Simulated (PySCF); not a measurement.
²⁹Si chemical shifts

Theoretical values (PySCF 2.14.0 with density-fitted response routines): GFN2-xTB geometry, GIAO PBE0/pcSseg-1 shieldings. In vacuum, fast rotation and ring inversion assumed for equivalent nuclei, non-relativistic Hamiltonian, single conformer.

Shieldings were converted by a linear fit to measured shifts: ²⁹Si: δ = 279.94 − 0.822σ (rms 8.9 ppm, 72 shifts, 25.8 ppm with the 6 outliers that the fit left out vs TMS, solution or neat liquid). A few per cent of atoms miss by over 2 rms, more outside the fitted compound classes.

Question: Give the ²⁹Si shifts of `CS[Si@H](P)S[SiH3]`, `C[Si@@H]1SC[C@@H](C#N)S1`.

Answer: 
```
                                  compound                                        environment  δ (ppm)
[CH3:1][S:2][Si@H:3]([PH2:4])[S:5][SiH3:6]                   Si3: silicon bonded to P, 2 S, H      6.3
[CH3:1][S:2][Si@H:3]([PH2:4])[S:5][SiH3:6]                      Si6: silicon bonded to S, 3 H    -56.8
                  C[Si@@H]1SC[C@@H](C#N)S1  silicon bonded to C, 2 S, H, in a 5-membered ring     16.1
```

Question: Match the shifts 15.9, -47.2, -67.6 ppm to `C[Si@@H]1SC[C@H](C#N)S1`, `[SiH3]CSc1ccsn1`, `C/N=C/C1=CC=C(Cl)[SiH2]1`.

Answer: 15.9: C[Si@@H]1SC[C@H](C#N)S1 (silicon bonded to C, 2 S, H, in a 5-membered ring); -47.2: C/N=C/C1=CC=C(Cl)[SiH2]1 (silicon bonded to 2 C, 2 H, in a 5-membered ring); -67.6: [SiH3]CSc1ccsn1 (silicon bonded to C, 3 H).

Timing: 5 timed runs behind this (PBE0/pcSseg-1 NMR shielding; inputs of 15 to 17 atoms) took 26 s to 2.1 min of wall time each (median 1.8 min), on one thread of Arm Neoverse V2 or Intel Xeon at 2.5 GHz (where recorded). Some hosts were shared, so the times are rough.
